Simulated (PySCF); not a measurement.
**Po⁺: excitation energy**

Po⁺ [Xe] 4f14 5d10 6s2 6p3 (4S) → Po⁺ [Xe] 4f14 5d10 6s1 6p3 6d1 (6D), as a difference of total energies. All numbers are calculated (PySCF 2.14, scalar relativity through the core potential, in aug-cc-pVTZ-PP with ECP60MDF). Correlated levels: valence: 5s2 5p6 5d10 frozen. The calculations carry no spin-orbit coupling.

```tsv
method	excitation energy (eV)
UHF	17.958
MP2 (valence)	18.818
SCS-MP2 (valence)	19.114
CCSD (valence)	18.926
CCSD(T) (valence)	18.958
```

Q: How much does correlation contribute at CCSD(T) (valence)?

A: 18.958 − (17.958) = 1.000 eV, measured against UHF.

Spin-orbit coupling is strong in these open shells (close to jj coupling). The scalar numbers leave it out and a first-order estimate fails, so it can dominate the gap to the real levels.

The promoted electron is Rydberg-like, and one or two diffuse shells describe it only roughly, which tends to raise the upper state.
